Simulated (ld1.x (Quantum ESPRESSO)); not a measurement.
**Plane-wave convergence, PAW potential for potassium**

K (Z = 19), PAW, made with ld1.x (Quantum ESPRESSO) 7.5 (PBE, scalar-relativistic). Core [Ne], reference 3s2 3p6 4s1 4p0. Waves: 3s (bound): rcut 1.70, rcutus 1.85 bohr; 4s (bound): rcut 1.70, rcutus 1.85 bohr; 3p (bound): rcut 2.00, rcutus 2.30 bohr; 4p (bound, empty): rcut 2.00, rcutus 2.30 bohr; 3d channel at 0.2 Ry: rc 2.45 bohr. Local part: the d channel. Core correction: Bessel-smoothed model core inside 0.95 bohr. Augmentation charge: BESSEL, radius 1.55 bohr.

The pseudo-atom Hamiltonian at the reference potential is diagonalised in spherical Bessel functions j_l(qr) that vanish at 20 bohr, with q² up to the cutoff. All-electron valence levels (Ry): 3s -2.5976, 4s -0.1704, 3p -1.3828, 4p -0.0591.

Q: How do the lowest levels (Ry) of each channel move with the cutoff, and are there ghosts?

A:

```json
{"cutoff (Ry)": "8", "s #1": "-2.5717", "s #2": "-0.1731", "s #3": "0.0070", "s #4": "0.1315", "p #1": "-1.3489", "p #2": "-0.0510", "d #1": "0.0197", "d #2": "0.1035", "f #1": "0.0843", "f #2": "0.2027", "Σ f·Δε (mRy)": "258.3"}
{"cutoff (Ry)": "12", "s #1": "-2.5961", "s #2": "-0.1737", "s #3": "0.0068", "s #4": "0.1312", "p #1": "-1.3790", "p #2": "-0.0538", "d #1": "0.0181", "d #2": "0.0986", "f #1": "0.0843", "f #2": "0.2027", "Σ f·Δε (mRy)": "29.3"}
{"cutoff (Ry)": "15", "s #1": "-2.5973", "s #2": "-0.1764", "s #3": "0.0063", "s #4": "0.1307", "p #1": "-1.3824", "p #2": "-0.0560", "d #1": "0.0169", "d #2": "0.0951", "f #1": "0.0843", "f #2": "0.2027", "Σ f·Δε (mRy)": "9.4"}
{"cutoff (Ry)": "21", "s #1": "-3.4631", "s #2": "-2.5975", "s #3": "-0.1704", "s #4": "0.0073", "p #1": "-1.3826", "p #2": "-0.0584", "d #1": "0.0139", "d #2": "0.0864", "f #1": "0.0843", "f #2": "0.2027", "Σ f·Δε (mRy)": "2.0"}
{"cutoff (Ry)": "25", "s #1": "-4.1620", "s #2": "-2.5976", "s #3": "-0.1705", "s #4": "0.0073", "p #1": "-1.3828", "p #2": "-0.0588", "d #1": "0.0132", "d #2": "0.0846", "f #1": "0.0843", "f #2": "0.2027", "Σ f·Δε (mRy)": "0.8"}
{"cutoff (Ry)": "35", "s #1": "-4.3891", "s #2": "-2.5977", "s #3": "-0.1706", "s #4": "0.0073", "p #1": "-1.3828", "p #2": "-0.0588", "d #1": "0.0127", "d #2": "0.0832", "f #1": "0.0843", "f #2": "0.2027", "Σ f·Δε (mRy)": "0.2"}
{"cutoff (Ry)": "400", "s #1": "-4.4769", "s #2": "-2.5977", "s #3": "-0.1706", "s #4": "0.0073", "p #1": "-1.3829", "p #2": "-0.0588", "d #1": "0.0127", "d #2": "0.0832", "f #1": "0.0843", "f #2": "0.2027", "Σ f·Δε (mRy)": "0.0"}
```

Result: ghost state, extra bound levels that the all-electron valence spectrum of the same l lacks: s at -60.9 eV (a true bound ghost makes a file unfit for plane-wave use); 10 mRy is reached at 15 Ry and 1 mRy at 25 Ry.

Test run stopped at test 4 of 5 (negative rho).

Run time: the run behind this took 1.3 s (wall time) on one thread (processor not recorded).
